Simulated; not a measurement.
BF₂HSSi, SMILES `FB1S[SiH]1F`. Total charge 0; spin multiplicity 1.

```xyz
6

F     2.359    0.011   -0.655
B     1.102    0.183   -0.338
S     0.093    1.645   -0.102
Si   -0.666   -0.361    0.156
F    -1.075   -0.762    1.643
H    -1.813   -0.717   -0.703
```

(1) List the harmonic frequencies (cm⁻¹, unscaled) at PBE0-D4/def2-TZVP. (An estimate is asked.)

(2) Is this a minimum?

(3) Give the ideal-gas thermochemistry at 298.15 K and 1 bar (rigid rotor, harmonic oscillator; point group C1, symmetry number 1).

## Answers

(1) The program gave: 156, 218, 306, 415, 436, 560, 610, 799, 831, 916, 1446, 2268.

(2) Yes, all 12 modes are real.

(3) Zero-point energy 53.6 kJ/mol; H(298) − E = 70.6 kJ/mol; entropy 319.8 J/(mol·K), of which translation 167.5, rotation 113.8, vibration 38.5; G(298) − E = -24.8 kJ/mol.

Wall-clock times of runs on this molecule (6 atoms): PBE0-D4/def2-TZVP relaxation, 32 s; PBE0-D4/def2-TZVP vibrational analysis, 86 s. They ran on 2 threads of Arm Neoverse V2. The hosts were shared, so the times are rough. The program was a development build.
